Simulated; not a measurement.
The same atomization along the group B, Al, Ga, In.

Program: an electronic-structure code. Geometries: PBE0-D4/def2-TZVP. ΔE: electronic, gas phase. CBS: MP2 limit from def2 TZ/QZ plus the TZ coupled-cluster correction, frozen cores. This one scheme is used for every species, atoms too. DFT in def2-TZVPP. B3LYP here is the variant with VWN-RPA as its local correlation; programs differ in this. Open shells (•) are unrestricted, without spin–orbit coupling. Spin–orbit coupling would lower the free atoms: a little for Al, B, C, Cl; clearly for Ga; strongly for In. Elements past krypton have def2 core potentials. For Ga, In outer-core shells are correlated without core-valence functions, so the limit isn't a true one: a few kJ/mol of doubt a bond, and 10 to 20 or more in all where bonds break to atoms. Scalar relativity is left out up to krypton. One conformer a species, not always the lowest.

```
                                   reaction  CCSD/CBS(def2) (kJ/mol)  B3LYP-D4 (kJ/mol)  revPBE-D4 (kJ/mol)  B2PLYP (kJ/mol)
          `C=CBCl` → 2 C• + Cl• + B• + 4 H•                     3107               3174                3172             3146
`C=[CH][AlH][Cl]` → 2 C• + Cl• + Al• + 4 H•                     2888               2920                2904             2897
`C=[CH][GaH][Cl]` → 2 C• + Cl• + Ga• + 4 H•                     2780               2800                2796             2786
`C=[CH][InH][Cl]` → 2 C• + Cl• + In• + 4 H•                     2671               2689                2683             2668
```

Question: Give the CCSD(T)/CBS values in the same order. (Best estimate.)

Answer: Computed: 3155, 2931, 2824, 2717 kJ/mol.

Largest T1 diagnostic: 0.018, for Al•.

For atomizations the MP2-based limit and the directly extrapolated one differ by several kJ/mol either way, and by 10 to 25 for some Ge, Se and Sn compounds, so smaller differences from it don't rank the levels.

Wall times of runs on species here (8 atoms): revPBE-D4/def2-TZVPP single point (4 runs), 1.5 to 3.3 s each on 2 threads; PBE0-D4/def2-TZVPP single point (4 runs), 2.4 to 5 s each on 2 threads; CCSD(T)/def2-TZVPP single point (4 runs), 3.9 to 41 s each on 2 threads, plus one NVIDIA H100 GPU for 2 of the runs; PBE0-D4/def2-TZVP vibrational analysis (3 runs), 76 s to 4.6 min each on 2 threads. The processor wasn't recorded. Some GPUs were shared, so the times are rough. The program was a development build.
